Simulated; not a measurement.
All-electron atom: the thorium ion Th5+ in [Hg] 6p5. All-electron calculation, scalar-relativistic Kohn-Sham, r2SCAN, spin-polarised, spherical densities, finite nucleus; open shells are filled with parallel spins first (spin-orbit coupling, left out, can overturn this in heavy ions); meta-GGA in the generalised Kohn-Sham scheme; Fermi nuclear charge, rms radius 5.7848 fm. Program: a radial shooting solver on a logarithmic mesh with Libxc functionals.

Unscreened Slater integrals over Kohn-Sham orbitals (cm^-1). They are taken over the spin-up orbitals.

| integral | value |
|---|---|
| F0(6p,6p) | 111760 |
| F2(6p,6p) | 61851 |
| F0(6p,6s) | 119670 |
| G1(6p,6s) | 76887 |
| F0(6p,5d) | 134510 |
| F2(6p,5d) | 47280 |
| G1(6p,5d) | 14781 |
| G3(6p,5d) | 14116 |
| F0(6s,6s) | 130680 |
| F0(6s,5d) | 152940 |
| G2(6s,5d) | 27313 |
| F0(5d,5d) | 213040 |
| F2(5d,5d) | 113080 |
| F4(5d,5d) | 76933 |

Derived for the open shells (J is the average intra-shell exchange parameter used in DFT+U). 6p: J = F2/5 = 12370 cm^-1.

The run behind this needed 5.5 s of wall time on one thread (processor not recorded).
